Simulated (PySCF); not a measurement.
Ga(H)2(Me)(PH3) (CH₈GaP), SMILES P.[CH3][GaH2] (of its parts, which are bonded in the computed structure), neutral, multiplicity 1.

Coordinates come from a r2SCAN-D4/def2-SVP optimisation. The structure was generated by enumeration; whether it is a known compound was not checked.

Two levels are set side by side: PBE/def2-TZVP (PySCF) and B3LYP/def2-TZVP (PySCF). Same geometry, gas phase. Differences are taken from unrounded values.

```tsv
quantity	B3LYP
orbital gap (eV)	6.84
highest occupied level (eV)	-7.22
lowest empty level (eV)	-0.38
dipole moment (D)	3.59
mean polarisability (bohr³)	74.1
```

**Question.** What does PBE give, and how far is it from B3LYP? (An estimate is asked for; the answer gives what the named calculation found.)

**Answer.** 
| quantity | PBE | PBE minus B3LYP |
|---|---|---|
| orbital gap (eV) | 5.20 | -1.64 |
| highest occupied level (eV) | -6.24 | 0.98 |
| lowest empty level (eV) | -1.04 | -0.66 |
| dipole moment (D) | 3.54 | -0.06 |
| mean polarisability (bohr³) | 76.6 | 2.6 |

Without exact exchange PBE keeps part of each electron's self-repulsion, which lifts occupied levels and narrows the gap. Loosely held outer electrons make PBE densities more polarisable. Differences between two approximate levels are no errors against the true value.

Rough cost on one machine, each run with all the roots and properties that it gave: B3LYP against PBE within a factor of 2.
